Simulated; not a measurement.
Reactions of C₂H₈ClNSi, SMILES `CC(Cl)[SiH2]N`.

Gas-phase electronic energies from the program, PBE0-D4/def2-TZVP geometries. CCSD(T)/CBS is the MP2 limit (def2-TZVPP, def2-QZVPP) plus CCSD(T) − MP2 in def2-TZVPP, frozen cores. This one scheme is used for every species. DFT in def2-TZVPP. Elements past krypton have def2 core potentials. For I, Mo, Sn outer-core shells are correlated without core-valence functions, which leaves a few kJ/mol of doubt a bond. Each species was taken in one conformer, which may not be the lowest.

```json
{"reaction": "`CC(Cl)[SiH2]N` + `O=CO` → `N[SiH2]OC=O` + `CCCl`", "B2PLYP (kcal/mol)": "-26.4", "CCSD(T)/CBS(def2) (kcal/mol)": "-25.0"}
{"reaction": "`CC(Cl)[SiH2]N` + `[NH]=[Mo](=[NH])([NH2])[OH]` → `C[O][Mo](=[NH])(=[NH])[NH2]` + `N[SiH2]CCl`", "B2PLYP (kcal/mol)": "11.8", "CCSD(T)/CBS(def2) (kcal/mol)": "13.6"}
{"reaction": "`CC(Cl)[SiH2]N` + HI → `CC(Cl)I` + `N[SiH3]`", "B2PLYP (kcal/mol)": "11.3", "CCSD(T)/CBS(def2) (kcal/mol)": "11.1"}
{"reaction": "`CC(Cl)[SiH2]N` + `C=CC(=O)Cl` → `C=C(C)C(=O)Cl` + `N[SiH2]CCl`", "B2PLYP (kcal/mol)": "-1.1", "CCSD(T)/CBS(def2) (kcal/mol)": "-1.0"}
{"reaction": "`CC(Cl)[SiH2]N` + `N[SiH](N)O` → `N[SiH2]N[SiH](N)O` + `CCCl`", "B2PLYP (kcal/mol)": "-21.1", "CCSD(T)/CBS(def2) (kcal/mol)": "-20.4"}
{"reaction": "`CC(Cl)[SiH2]N` + `N[SiH](O)F` → `N[SiH2]O[SiH](N)F` + `CCCl`", "B2PLYP (kcal/mol)": "-32.7", "CCSD(T)/CBS(def2) (kcal/mol)": "-31.5"}
{"reaction": "`CC(Cl)[SiH2]N` + `[OH][SnH3]` → `N[SiH2][O][SnH3]` + `CCCl`", "B2PLYP (kcal/mol)": "-33.2", "CCSD(T)/CBS(def2) (kcal/mol)": "-32.5"}
{"reaction": "`CC(Cl)[SiH2]N` + `OBF` → `N[SiH2]OBF` + `CCCl`", "B2PLYP (kcal/mol)": "-28.5", "CCSD(T)/CBS(def2) (kcal/mol)": "-26.7"}
{"reaction": "`CC(Cl)[SiH2]N` + `[SnH4]` → `C[CH](Cl)[SnH3]` + `N[SiH3]`", "B2PLYP (kcal/mol)": "6.4", "CCSD(T)/CBS(def2) (kcal/mol)": "5.4"}
{"reaction": "`CC(Cl)[SiH2]N` + H–F → `CC(F)[SiH2]N` + HCl", "B2PLYP (kcal/mol)": "7.2", "CCSD(T)/CBS(def2) (kcal/mol)": "10.2"}
```

Largest T1 diagnostic: 0.022, for `[NH]=[Mo](=[NH])([NH2])[OH]`.

Wall-clock times of runs on species here (2 to 15 atoms): PBE0-D4/def2-TZVPP single point (25 runs), 0.15 to 3.6 s each on 2 to 4 threads, plus one NVIDIA H100 GPU for 3 of the runs; PBE0-D4/def2-TZVP vibrational analysis (16 runs), 1.2 s to 2.8 min each on 2 to 4 threads. They ran on various AMD EPYC, Arm Neoverse and Intel Xeon processors (where recorded). Some hosts and some GPUs were shared with other jobs. The program was a development build.
